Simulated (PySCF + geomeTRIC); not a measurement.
A geometry relaxed with r2SCAN-D4/def2-TZVP (PySCF + geomeTRIC), charge 0, multiplicity 1:

```xyz
6

B     -1.1389    -0.2767    -0.0319
C     -0.0554     0.5576     0.1436
B      1.2590    -0.0823     0.4563
O      2.3165    -0.6220     0.7096
H     -2.0341    -1.0207    -0.1735
H     -0.1002     1.6411     0.0692
```

**Question.** Write the SMILES and the bond lengths and angles.

**Answer.** `B=CB=O`
Bonded distances (Å): B1–C2 1.379, B1–H5 1.173, C2–B3 1.495, C2–H6 1.087, B3–O4 1.214. Angles (°): C2–B1–H5 177.9, B1–C2–B3 117.3, B1–C2–H6 124.2, B3–C2–H6 118.5, C2–B3–O4 178.9.
